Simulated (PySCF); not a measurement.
Species: CH₁₂AlB₉ (charge -2).
Bonds: B1–B3, B1–B4, B1–B5, B1–Al7, B1–B10, B2–B3, B2–B6, B2–Al7, B2–B8, B2–B10, B3–B4, B3–B6, B3–Al7, B4–B5, B4–B6, B4–B9, B5–B8, B5–B9, B5–B10, B6–B8, B6–B9, Al7–B10, Al7–C17, B8–B9, B8–B10. Hydrogens: H11 on B1; H12 on B2; H13 on B3; H14 on B4; H15 on B5; H16 on B6; H21 on B8; H22 on B9; H23 on B10; H18, H19, H20 on C17.

Method used: PBE0-D3(BJ)/def2-SVP geometry optimisation, gas phase in PySCF 2.14.0.

Q: How far are the bound atoms from B1?

A: 6 atoms: H11 1.226 Å, B4 1.804 Å, B5 1.806 Å, B10 1.881 Å, B3 1.881 Å, Al7 2.090 Å. The nearest atom not counted as bound is H15, at 2.61 Å (others tie with it).

Q: List the angles at B1.

A: 
```
     angle  degrees  distance of the outer atoms (Å)
 B3–B1–H11    133.0                             2.86
B10–B1–H11    132.9                             2.86
 B5–B1–Al7    119.7                             3.37
 B4–B1–Al7    119.7                             3.37
 B4–B1–H11    116.0                             2.59
 B5–B1–H11    116.0                             2.59
Al7–B1–H11    114.0                             2.82
 B4–B1–B10    101.7                             2.86
  B3–B1–B5    101.6                             2.86
 B3–B1–B10     90.0                             2.66
Al7–B1–B10     63.3                             2.09
 B3–B1–Al7     63.3                             2.09
  B4–B1–B5     61.5                             1.85
  B3–B1–B4     58.6                             1.80
 B5–B1–B10     58.6                             1.80
```

Q: Describe the arrangement about B1 in numbers.

A: The three widest angles are 133.0°, 132.9° and 119.7°, the others run from 58.6° to 119.7°. Some of the bound atoms are bonded to each other. The B–B distances aren't all alike: 1.804 to 1.881 Å.

Q: How far are the bound atoms from B4?

A: 6 atoms: H14 1.223 Å, B9 1.708 Å, B1 1.804 Å, B3 1.805 Å, B5 1.846 Å, B6 1.847 Å. The nearest atom not counted as bound is H11, at 2.59 Å (others tie with it).

Q: List the angles at B4.

A: 
| angle | degrees | distance of the outer atoms (Å) |
| --- | --- | --- |
| B5–B4–H14 | 131.8 | 2.81 |
| B6–B4–H14 | 131.6 | 2.81 |
| B9–B4–H14 | 120.2 | 2.55 |
| B1–B4–H14 | 118.0 | 2.61 |
| B3–B4–H14 | 117.9 | 2.61 |
| B1–B4–B9 | 112.4 | 2.92 |
| B3–B4–B9 | 112.3 | 2.92 |
| B3–B4–B5 | 103.1 | 2.86 |
| B1–B4–B6 | 103.1 | 2.86 |
| B5–B4–B6 | 90.0 | 2.61 |
| B1–B4–B3 | 62.8 | 1.88 |
| B1–B4–B5 | 59.3 | 1.81 |
| B3–B4–B6 | 59.3 | 1.81 |
| B5–B4–B9 | 57.3 | 1.71 |
| B6–B4–B9 | 57.3 | 1.71 |

Q: Describe the arrangement about B4 in numbers.

A: The three widest angles are 131.8°, 131.6° and 120.2°, the others run from 57.3° to 118.0°. Some of the bound atoms are bonded to each other. The B–B distances aren't all alike: 1.708 to 1.847 Å.

Q: What are the other bond lengths?

A: Al7–C17 1.998 Å. (A selection.)

Q: Give some angles away from the centre.

A: B1–Al7–B2 79.1°, B1–Al7–B3 53.5°, B1–Al7–C17 140.7°, B2–Al7–C17 140.2°, B4–B9–B5 65.4°, B4–B9–B8 99.7°.

Point group: Cs (every atom within 0.08 Å of its image). Charge -2, singlet. Whether so highly charged an anion holds all its electrons in the gas phase wasn't checked; a finite basis holds them in any case. No counter-ion or solvent screens the charge of this multiply charged ion. The geometry's basis has no diffuse functions, a weakness for an anion. No frequency check.

The PBE0-D3(BJ)/def2-SVP geometry optimisation behind this (23 atoms in its input) took 5.7 min of wall time on one thread of Arm Neoverse V1, with a peak memory of 1.1 GiB. The host was shared, so the time is rough.
